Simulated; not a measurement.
Question: The mean radii <r> (bohr) of the occupied orbitals of an atom or ion are listed with their occupations. All-electron calculation, non-relativistic Kohn-Sham, PBE, spin-polarised, spherical densities, point nucleus. Program: a radial shooting solver on a logarithmic mesh with Libxc functionals.

| orbital | occ. | <r> |
|---|---|---|
| 1s down | 1 | 0.01575 |
| 1s up | 1 | 0.01575 |
| 2s up | 1 | 0.06580 |
| 2s down | 1 | 0.06580 |
| 2p up | 3 | 0.05546 |
| 2p down | 3 | 0.05546 |
| 3s up | 1 | 0.1633 |
| 3s down | 1 | 0.1633 |
| 3p up | 3 | 0.1547 |
| 3p down | 3 | 0.1547 |
| 3d up | 5 | 0.1338 |
| 3d down | 5 | 0.1338 |
| 4s up | 1 | 0.3457 |
| 4s down | 1 | 0.3457 |
| 4p up | 3 | 0.3444 |
| 4p down | 3 | 0.3443 |
| 4d up | 5 | 0.3389 |
| 4d down | 5 | 0.3389 |
| 4f up | 7 | 0.3225 |
| 4f down | 7 | 0.3224 |
| 5s up | 1 | 0.7047 |
| 5s down | 1 | 0.7030 |
| 5p up | 3 | 0.7314 |
| 5p down | 3 | 0.7295 |
| 5d up | 5 | 0.8021 |
| 5d down | 5 | 0.8004 |
| 6s up | 1 | 1.521 |
| 6s down | 1 | 1.543 |
| 6p up | 3 | 1.669 |
| 6p down | 3 | 1.698 |
| 5f up | 6 | 1.062 |

Name the element and its charge. Open shells, if any, are filled with parallel spins first.

Answer: Z = 96, curium, charge +4: Cm4+ in [Rn] 5f6. The 1s radius gives Z: for a bare nucleus <r> = 1.5/Z, 0.01562 bohr for Z = 96, and screening makes it slightly larger (0.01575 here). The occupations add up to 92, and the charge is Z minus that.

Run time: the run behind this took 0.39 s (wall time) on one thread of Arm Neoverse N1. The host was shared with other jobs, which can slow a run.
